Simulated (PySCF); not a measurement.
**How methods differ on the ionisation energy of Sg⁹²⁺**

Sg⁹²⁺ [Ne] 3s2 3p2 [3p1/2^2, M_J = 0] → Sg⁹³⁺ [Ne] 3s2 3p1 [3p1/2^1, M_J = 1/2], as a difference of total energies. Calculation: PySCF 2.14, in an even-tempered Gaussian basis (17 s from 44 bohr⁻², ratio 2.4; 15 p from 57 bohr⁻², ratio 2.4; 4 d from 180 bohr⁻², ratio 2.6; 4 f from 280 bohr⁻², ratio 2.6); the two-component X2C-1e Hamiltonian. Correlated levels: 1s2 frozen; the 50 highest virtual spinors dropped. "Screened" scales the spin-orbit matrix elements by Boettger's factors to mimic the two-electron term; Breit and QED terms are absent.

| method | ionisation energy (eV) |
| --- | --- |
| GHF (spin-free) | 14965.5 |
| GMP2 (spin-free) | 14966.7 |
| GHF (screened spin-orbit) | 16613.3 |
| GMP2 (screened spin-orbit) | 16615.1 |

Breit and QED terms and the two-electron picture change are absent.

The spin-free rows relax to the high-spin LS determinant and lack the spin-orbit shift.

The labels give the starting determinants; with spin-orbit coupling the two ends relaxed to ⟨J²⟩ = 0.00, ⟨L²⟩ = 1.42, ⟨S²⟩ = 1.42 and ⟨J²⟩ = 0.75, ⟨L²⟩ = 2.15, ⟨S²⟩ = 0.89.

For comparison: 16600 ± 400 eV (theoretical estimate listed by NIST; NIST Atomic Spectra Database, ionization energies).
